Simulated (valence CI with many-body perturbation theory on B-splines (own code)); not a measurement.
No LXXI: magnetic and hyperfine properties of the levels

Calculated by relativistic CI+MBPT: four valence electrons over a frozen Dirac-Fock core [Ar] 3d10, radial functions for each j: 11 s, 11 p, 10 d, 8 f, 5 g, 2 h, with the one-electron correlation potential Σ1 (screened to all orders), the two-electron term Σ2, the three-electron term Σ3, Breit, model QED; selected single and double excitations, second order for the rest, scaled by the run's own slope (own B-spline code, finite nucleus).

The last digits are not significant, and no measured levels were compared; by estimate large intervals hold to a few tenths of a per cent, small ones and those within an open d or f shell to about a per cent. Among the levels kept, up to 610 cm⁻¹ of a level comes from second order outside the variational space, and about a tenth of that is noise between levels of different J, which matters for small intervals.

A/g_I is the dipole constant over the nuclear g factor μ/I (μ in nuclear magnetons, uniformly magnetised nucleus), B/Q the quadrupole constant per barn. Both hold the static response of the core; the bare values leave it out. Large factors of s and p1/2 electrons are usually good to 5 to 10 %; those of open d and f shells near neutrality can be off by tens of per cent, and small factors of p3/2, d and f electrons come from cancelling terms and can be off by a factor of two or in sign, in half-filled shells by more. B is blank for J = 1/2, where it vanishes, and for nearly pure S terms. Energies count from the lowest level. Levels with J = 0 are left out.

Levels are named by their leading jj configuration (3d3/2^4 stands for four electrons in 3d with j = 3/2), which in mixed levels can hold well under half, so a name can repeat and another be missing. Letters in brackets count levels of one name in rising energy.

| Level | E (× 10³ cm⁻¹) | g | A/g_I (MHz) | A/g_I bare | B/Q (MHz/b) | B/Q bare |
| --- | --- | --- | --- | --- | --- | --- |
| (4s^2 4p1/2 4p3/2) J=1 | 4407.3 | 1.491 | -756000 | -742000 | 238000 | 232000 |
| (4s^2 4p1/2 4p3/2) J=2 | 4459.0 | 1.158 | 1180000 | 1150000 | 455000 | 445000 |
| (4s 4p1/2^2 4p3/2) J=2 | 5851.9 | 1.506 | 2790000 | 2720000 | 460000 | 449000 |
| (4s 4p1/2^2 4p3/2) J=1 | 6030.3 | 1.114 | -2310000 | -2250000 | 258000 | 252000 |
| (4s^2 4p1/2 4d3/2) J=2 | 6469.1 | 0.752 | 1100000 | 1080000 | 99100 | 98100 |
| (4s^2 4p1/2 4d3/2) J=1 | 6718.9 | 0.842 | -962000 | -935000 | 50100 | 49700 |
| (4s^2 4p1/2 4d5/2) J=2 | 7461.4 | 1.282 | -600000 | -584000 | 66200 | 65100 |
| (4s^2 4p1/2 4d5/2) J=3 | 7477.3 | 1.102 | 713000 | 697000 | 72300 | 71100 |
| (4s 4p1/2^2 4d3/2) J=1 | 7929.8 | 0.467 | -2510000 | -2450000 | 44300 | 43900 |
| (4s 4p1/2^2 4d3/2) J=2 | 7982.8 | 1.110 | 2710000 | 2640000 | 86000 | 85300 |
| (4s 4p1/2^2 4d5/2) J=3 | 8888.2 | 1.331 | 1780000 | 1730000 | 72600 | 71300 |
| (4s^2 4p3/2^2) J=2 | 8907.7 | 1.316 | 202000 | 194000 | 19500 | 19100 |
| (4s 4p1/2^2 4d5/2) J=2 | 8992.0 | 1.039 | -1680000 | -1640000 | 58300 | 57400 |
| (4s^2 4p1/2 4f5/2) J=3 | 9652.9 | 0.814 | 694000 | 680000 | 26800 | 24000 |
| (4s^2 4p1/2 4f5/2) J=2 | 9738.5 | 0.877 | -653000 | -634000 | 14700 | 12600 |
| (4s^2 4p1/2 4f7/2) J=3 | 9976.7 | 1.194 | -466000 | -453000 | 16900 | 13100 |
| (4s^2 4p1/2 4f7/2) J=4 | 9981.2 | 1.075 | 520000 | 509000 | 15100 | 10800 |
| (4s 4p1/2 4p3/2^2) J=2 [a] | 10192 | 1.551 | 1660000 | 1620000 | 63300 | 61800 |
| (4s 4p1/2 4p3/2^2) J=3 | 10311 | 1.318 | 2550000 | 2490000 | 7380 | 7340 |
| (4s 4p1/2 4p3/2^2) J=1 [a] | 10486 | 1.302 | 2630000 | 2560000 | -327000 | -320000 |
| (4s 4p1/2 4p3/2^2) J=2 [b] | 10495 | 1.083 | 15300 | 13100 | -32400 | -31800 |
| (4s 4p1/2 4p3/2^2) J=1 [b] | 10517 | 1.332 | 1290000 | 1250000 | 267000 | 261000 |
| (4s^2 4p3/2 4d3/2) J=2 | 11086 | 1.031 | 11700 | 11700 | -12500 | -12300 |
| (4s^2 4p3/2 4d3/2) J=3 | 11103 | 1.071 | 183000 | 179000 | 545000 | 533000 |
| (4s^2 4p3/2 4d3/2) J=1 | 11113 | 1.088 | 200000 | 195000 | -225000 | -220000 |
| (4s 4p1/2^2 4f5/2) J=2 | 11125 | 0.665 | -1650000 | -1610000 | 7390 | 5530 |
| (4s 4p1/2^2 4f5/2) J=3 | 11143 | 1.054 | 1750000 | 1710000 | 12900 | 10500 |
| (4s 4p1/2^2 4f7/2) J=4 | 11418 | 1.248 | 1340000 | 1300000 | 4300 | 178 |
| (4s 4p1/2^2 4f7/2) J=3 | 11467 | 1.012 | -1280000 | -1240000 | 3620 | -16.6 |
| (4s^2 4p3/2 4d5/2) J=4 | 11818 | 1.239 | 104000 | 102000 | 568000 | 556000 |
| (4s^2 4p3/2 4d5/2) J=2 | 11892 | 1.218 | 65900 | 65600 | -312000 | -305000 |
| (4p1/2^2 4p3/2^2) J=2 | 11928 | 1.304 | 293000 | 283000 | 24500 | 23900 |
| (4s^2 4p3/2 4d5/2) J=3 | 12032 | 1.212 | 113000 | 111000 | -37100 | -35800 |
| (4s^2 4p3/2 4d5/2) J=1 | 12078 | 1.071 | -47500 | -41300 | 74100 | 72600 |
| (4s 4p1/2 4p3/2 4d3/2) J=1 [a] | 12218 | 1.108 | 951000 | 927000 | -219000 | -214000 |

Timing: the run behind this took 2.7 min of wall time on one thread of Arm Neoverse V1. The host was shared with other jobs.
